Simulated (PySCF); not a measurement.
One molecule, one basis, several functionals.

Species: C₃H₅BN₂.
Atom-mapped SMILES: `[BH3-:1][N+:2]#[C:3][CH2:4][C:5]#[N:6]` (hydrogens: H7, H8, H9 on B1; H10, H11 on C4)

PySCF, pcSseg-2 basis, density fitting, gas phase, PBE0-D3(BJ)/def2-SVP geometry. One functional is left out:

| functional | exact exchange (%) | HOMO energy (eV) | LUMO energy (eV) | dipole moment (D) |
| --- | --- | --- | --- | --- |
| B97-D | 0 | -6.91 | -2.39 | 5.557 |
| BLYP | 0 | -6.83 | -2.33 | 5.536 |
| BP86 | 0 | -7.03 | -2.52 | 5.489 |
| LDA | 0 | -7.01 | -2.63 | 5.381 |
| OPBE | 0 | -6.88 | -2.37 | 5.451 |
| PBE | 0 | -6.93 | -2.44 | 5.465 |
| B3LYP | 20 | -7.94 | -1.74 | 5.856 |
| PBE0 | 25 | -8.12 | -1.49 | 5.872 |
| mPW1PW91 | 25 | -8.15 | -1.52 | 5.886 |
| BHandHLYP | 50 | -9.29 | -0.52 | 6.273 |

Predict the row of B97-2 (21 % exact exchange) by straight lines through the other rows, and check it.

```json
{"property": "HOMO energy (eV)", "line": "-7.94", "computed": "-7.88", "computed − line": "+0.06", "B3LYP (20 %), for comparison": "-7.94"}
{"property": "LUMO energy (eV)", "line": "-1.65", "computed": "-1.56", "computed − line": "+0.09", "B3LYP (20 %), for comparison": "-1.74"}
{"property": "dipole moment (D)", "line": "5.821", "computed": "5.857", "computed − line": "+0.036", "B3LYP (20 %), for comparison": "5.856"}
```

Which of these properties follows the share of exact exchange most closely, and which least?

Most closely the HOMO energy, least the dipole moment; the correlations over the tabulated rows are HOMO energy -0.997, LUMO energy 0.992, dipole moment 0.984. The HOMO energy moves by -0.476 eV for every 10 %. Functionals with the same share still differ in their other parts: at 0 % BLYP and BP86 differ by 0.20 eV in it.

Timing: 11 timed runs behind this (inputs of 11 atoms) took 27 to 40 s of wall time each (median 29 s), on one thread of Arm Neoverse V2. For example: B3LYP/pcSseg-2 NMR shielding, 27 s; B97-2/pcSseg-2 NMR shielding, 27 s; PBE0/pcSseg-2 NMR shielding, 28 s; BLYP/pcSseg-2 NMR shielding, 35 s; PBE/pcSseg-2 NMR shielding, 36 s; OPBE/pcSseg-2 NMR shielding, 40 s. The times give a sense of scale, and aren't a controlled comparison. The hosts were shared with other jobs.
